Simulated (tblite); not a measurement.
C3H14BNSi2.
Bonds: C1–C2, C2–C3, C2–B4, B4–N5, N5–Si6, N5–Si7. Hydrogens: H8, H9, H10 on C1; H11 on C2; H12, H13, H14 on C3; H15 on B4; H16, H17, H18 on Si6; H19, H20, H21 on Si7.

Computed with GFN2-xTB (tblite), gas phase: L-BFGS steps from a force-field or distance-geometry start until the largest atomic force falls under 0.01 eV/Å.

Step 57: E = -578.2008 eV
```
atom  x, y, z in Å  |  force x, y, z in eV/Å
C1     -1.7665   -0.3248   -1.2671   -0.002  -0.001  -0.085
C2     -1.2147    0.3808   -0.0178   -0.007   0.001  -0.015
C3     -2.3516    0.6790    0.9773    0.012   0.038   0.013
B4     -0.0555   -0.5592    0.5436    0.006   0.036  -0.029
N5      1.3056   -0.2588    0.3204    0.044  -0.048   0.035
Si6     1.8265    1.3566   -0.1447    0.005  -0.073  -0.064
Si7     2.5203   -1.5266    0.3154    0.025  -0.039  -0.015
H8     -0.9793   -0.4446   -2.0117   -0.019  -0.019   0.034
H9     -2.5737    0.2549   -1.7193    0.034  -0.050   0.050
H10    -2.1424   -1.3134   -1.0099   -0.041   0.032  -0.020
H11    -0.8147    1.3420   -0.3634   -0.027  -0.046  -0.009
H12    -2.3065    1.7158    1.3030    0.019   0.000   0.075
H13    -2.2810    0.0498    1.8624   -0.063  -0.036  -0.064
H14    -3.3254    0.5250    0.5148    0.015  -0.029   0.048
H15    -0.3397   -1.5797    1.0606    0.025   0.075  -0.040
H16     1.1009    2.3205    0.6797    0.055   0.039   0.022
H17     3.2656    1.4303    0.1151   -0.025   0.025   0.013
H18     1.5768    1.5449   -1.5770    0.007   0.038  -0.007
H19     2.8316   -1.8308   -1.0883   -0.001   0.009   0.016
H20     3.7188   -1.0257    0.9944   -0.051  -0.012   0.024
H21     1.9959   -2.7190    0.9762   -0.010   0.060   0.019
```

Step 58: E = -578.2029 eV
```
atom  x, y, z in Å  |  force x, y, z in eV/Å
C1     -1.7675   -0.3250   -1.2658    0.007  -0.010  -0.095
C2     -1.2127    0.3806   -0.0176   -0.044   0.000  -0.021
C3     -2.3493    0.6784    0.9784   -0.014   0.032   0.010
B4     -0.0534   -0.5603    0.5402    0.014   0.067  -0.034
N5      1.3078   -0.2594    0.3184    0.027  -0.008   0.010
Si6     1.8257    1.3579   -0.1478    0.024  -0.074  -0.056
Si7     2.5209   -1.5281    0.3162    0.019  -0.014   0.037
H8     -0.9845   -0.4421   -2.0150   -0.001  -0.020   0.036
H9     -2.5754    0.2549   -1.7131   -0.004  -0.023   0.028
H10    -2.1436   -1.3146   -1.0135   -0.031   0.030   0.005
H11    -0.8172    1.3432   -0.3651   -0.015  -0.059  -0.004
H12    -2.3006    1.7132    1.3104    0.017  -0.010   0.065
H13    -2.2847    0.0444    1.8600   -0.040  -0.048  -0.047
H14    -3.3247    0.5280    0.5161    0.037  -0.009   0.041
H15    -0.3368   -1.5812    1.0534    0.014   0.048  -0.025
H16     1.0991    2.3237    0.6766    0.070   0.015   0.006
H17     3.2663    1.4270    0.1157   -0.054   0.032   0.004
H18     1.5801    1.5527   -1.5820    0.008   0.022   0.029
H19     2.8338   -1.8384   -1.0823    0.013   0.003  -0.037
H20     3.7135   -1.0213    1.0001   -0.034  -0.017   0.023
H21     1.9939   -2.7165    0.9803   -0.013   0.042   0.027
```

Step 59: E = -578.2052 eV
```
atom  x, y, z in Å  |  force x, y, z in eV/Å
C1     -1.7725   -0.3242   -1.2680   -0.023   0.009  -0.076
C2     -1.2115    0.3777   -0.0196   -0.072  -0.001  -0.037
C3     -2.3452    0.6769    0.9797   -0.026   0.005   0.022
B4     -0.0516   -0.5622    0.5359    0.017   0.071  -0.034
N5      1.3100   -0.2616    0.3184    0.002   0.037  -0.026
Si6     1.8253    1.3559   -0.1528    0.032  -0.041  -0.029
Si7     2.5237   -1.5289    0.3207    0.011   0.015   0.067
H8     -0.9976   -0.4312   -2.0263    0.013  -0.020   0.035
H9     -2.5878    0.2568   -1.7001   -0.001  -0.023   0.006
H10    -2.1447   -1.3172   -1.0232   -0.017   0.029   0.024
H11    -0.8181    1.3403   -0.3683   -0.007  -0.048  -0.004
H12    -2.2870    1.7083    1.3218    0.011  -0.026   0.056
H13    -2.2901    0.0331    1.8549   -0.009  -0.042  -0.039
H14    -3.3228    0.5354    0.5188    0.040   0.020   0.020
H15    -0.3358   -1.5820    1.0476    0.008   0.015  -0.009
H16     1.1002    2.3276    0.6707    0.086  -0.024  -0.023
H17     3.2655    1.4217    0.1180   -0.063   0.039  -0.004
H18     1.5879    1.5574   -1.5890    0.002   0.002   0.058
H19     2.8401   -1.8442   -1.0736    0.023  -0.005  -0.071
H20     3.7079   -1.0108    1.0085   -0.009  -0.025   0.026
H21     1.9951   -2.7119    0.9895   -0.019   0.013   0.038
```

Task: Estimate the geometry and energy of step 60. (The exact step hangs on the optimiser's Hessian estimate; all steps are aligned on step 59, rigid shifts and turns removed.)

Result: E = -578.2071 eV, largest force 0.115 eV/Å
```
atom  x, y, z in Å  |  force x, y, z in eV/Å
C1     -1.7794   -0.3227   -1.2719   -0.026   0.005  -0.032
C2     -1.2120    0.3743   -0.0231   -0.068  -0.001  -0.033
C3     -2.3413    0.6745    0.9813   -0.031  -0.008   0.016
B4     -0.0500   -0.5628    0.5307    0.009   0.049  -0.024
N5      1.3122   -0.2624    0.3187   -0.019   0.049  -0.053
Si6     1.8262    1.3533   -0.1577    0.028   0.002   0.004
Si7     2.5268   -1.5288    0.3271    0.001   0.029   0.051
H8     -1.0118   -0.4189   -2.0385    0.016  -0.019   0.032
H9     -2.6018    0.2588   -1.6866   -0.020  -0.012  -0.033
H10    -2.1464   -1.3193   -1.0331   -0.005   0.029   0.033
H11    -0.8194    1.3364   -0.3719   -0.003  -0.021  -0.011
H12    -2.2726    1.7018    1.3339    0.008  -0.037   0.053
H13    -2.2950    0.0207    1.8493    0.016  -0.044  -0.028
H14    -3.3206    0.5447    0.5211    0.031   0.039   0.005
H15    -0.3335   -1.5817    1.0428    0.001  -0.009   0.000
H16     1.1028    2.3309    0.6638    0.094  -0.051  -0.042
H17     3.2644    1.4156    0.1204   -0.047   0.047  -0.010
H18     1.5951    1.5593   -1.5940   -0.004  -0.009   0.057
H19     2.8469   -1.8487   -1.0658    0.023  -0.004  -0.060
H20     3.7033   -0.9998    1.0177    0.015  -0.031   0.032
H21     1.9975   -2.7084    0.9994   -0.021  -0.002   0.044
```

The energy changes by -0.0019 eV. The first-order estimate −F·Δx gives -0.0026 eV and the mean of the old and new forces, exact on a quadratic surface, -0.0019 eV. The step makes an angle of 79° with the force vector and moves no atom by more than 0.022 Å.

What follows is the cost of the whole relaxation. The run took 2.6 s on Arm Neoverse N1, one thread (shared host).
